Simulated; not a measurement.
The numbers below are computed, except where a source is named.
Species: Pm30+. Configuration: [Ar] 3d10 4s1.5 4p1.5 (fractional occupations, a model configuration). Level of theory: scalar-relativistic Kohn-Sham, exchange-only LDA, spin-unpolarised, spherical densities, finite nucleus; Fermi nuclear charge, rms radius 4.962 fm (a radial shooting solver on a logarithmic mesh with Libxc functionals).

Local quantities along the radius. ELF = 1/(1 + alpha^2) is the electron localisation function; alpha = (tau - tau_W)/tau_unif compares the Pauli kinetic energy density with that of the uniform gas. tau is taken from the large components.

r (bohr),ELF,alpha
0.001921,0.999,0.02573
0.002461,0.999,0.02793
0.003129,0.999,0.03122
0.003977,0.999,0.03626
0.005097,0.998,0.04441
0.006479,0.997,0.05722
0.008237,0.994,0.07890
0.01056,0.986,0.1198
0.01342,0.963,0.1973
0.01706,0.887,0.3562
0.02186,0.677,0.6909
0.02779,0.413,1.192
0.03533,0.323,1.448
0.04527,0.459,1.085
0.05755,0.676,0.6923
0.07316,0.754,0.5716
0.09375,0.619,0.7848
0.1192,0.357,1.341
0.1527,0.394,1.240
0.1942,0.674,0.6953
0.2468,0.779,0.5327
0.3163,0.617,0.7882
0.4021,0.230,1.829
0.5111,0.277,1.617
0.655,0.625,0.7742
0.8327,0.468,1.067
1.059,0.052,4.281
1.356,0.000,46.02

On this mesh the ELF has minima near r = 0.035, 0.13, 0.45 bohr, which separate the shells, and maxima near 0.073 (0.75), 0.25 (0.78), 0.66 (0.63).

Time and hardware: the calculation behind this needed 0.12 s on one thread of Arm Neoverse N1. The host was shared with other jobs.
